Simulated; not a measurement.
The numbers below are computed, except where a source is named.
Am II, configuration [Rn] 5f7 6d1 (not the ground configuration). Code: a radial shooting solver on a logarithmic mesh with Libxc functionals. Model: scalar-relativistic Kohn-Sham, LDA (Slater exchange, Perdew-Wang correlation), spin-polarised, spherical densities, finite nucleus; open shells are filled with parallel spins first (spin-orbit coupling, left out, can overturn this in heavy ions); Fermi nuclear charge, rms radius 5.9048 fm.

Radial electron density D(r) = 4 pi r^2 rho(r):

| r (bohr) | D(r) (e/bohr) | spin D(r) |
|---|---|---|
| 0.0008514 | 21.23 | -0.0000691 |
| 0.0009912 | 25.77 | -0.0000834 |
| 0.001163 | 31.44 | -0.000101 |
| 0.001365 | 38.13 | -0.000121 |
| 0.001602 | 45.91 | -0.000144 |
| 0.00188 | 54.82 | -0.000170 |
| 0.002206 | 64.84 | -0.000198 |
| 0.002589 | 75.84 | -0.000227 |
| 0.003038 | 87.56 | -0.000257 |
| 0.003537 | 98.99 | -0.000283 |
| 0.00415 | 110.7 | -0.000308 |
| 0.00487 | 121.5 | -0.000327 |
| 0.005715 | 130.2 | -0.000340 |
| 0.006707 | 136.2 | -0.000349 |
| 0.007871 | 138.6 | -0.000358 |
| 0.009237 | 137.3 | -0.000378 |
| 0.01084 | 132.9 | -0.000429 |
| 0.01262 | 127.3 | -0.000530 |
| 0.01481 | 122.4 | -0.000716 |
| 0.01738 | 121.7 | -0.00100 |
| 0.02039 | 127.8 | -0.00138 |
| 0.02393 | 141.4 | -0.00180 |
| 0.02808 | 160.1 | -0.00209 |
| 0.03296 | 178.1 | -0.00201 |
| 0.03867 | 188.0 | -0.00112 |
| 0.04502 | 185.4 | 0.00125 |
| 0.05284 | 171.5 | 0.00709 |
| 0.062 | 155.4 | 0.0205 |
| 0.07276 | 149.4 | 0.0504 |
| 0.08539 | 159.3 | 0.113 |
| 0.1002 | 176.3 | 0.233 |
| 0.1176 | 181.9 | 0.435 |
| 0.138 | 164.5 | 0.731 |
| 0.1606 | 135.6 | 1.07 |
| 0.1885 | 115.1 | 1.39 |
| 0.2212 | 118.3 | 1.52 |
| 0.2596 | 131.4 | 1.32 |
| 0.3047 | 128.9 | 0.805 |
| 0.3575 | 102.8 | 0.210 |
| 0.4195 | 70.17 | -0.0127 |
| 0.4923 | 50.16 | 0.550 |
| 0.5732 | 44.55 | 1.88 |
| 0.6726 | 42.15 | 3.73 |
| 0.7893 | 35.79 | 5.32 |
| 0.9263 | 26.88 | 6.07 |
| 1.087 | 19.56 | 5.86 |
| 1.276 | 14.88 | 4.96 |
| 1.497 | 11.48 | 3.76 |
| 1.757 | 8.267 | 2.62 |
| 2.045 | 5.420 | 1.76 |
| 2.4 | 3.064 | 1.13 |
| 2.816 | 1.550 | 0.715 |
| 3.305 | 0.7320 | 0.444 |
| 3.878 | 0.3386 | 0.261 |
| 4.551 | 0.1551 | 0.140 |
| 5.341 | 0.06694 | 0.0647 |
| 6.268 | 0.02522 | 0.0250 |
| 7.297 | 0.008259 | 0.00824 |
| 8.563 | 0.001982 | 0.00198 |
| 10.05 | 0.0003495 | 0.000349 |

D(r) has 4 maxima, at r = 0.00806, 0.0403, 0.114, 0.277 bohr, and minima at 0.0164, 0.0716, 0.199 bohr, inside which lie 1.83, 10.84, 30.22 electrons.

The run behind this took 0.25 s (wall time) on one thread (processor not recorded).
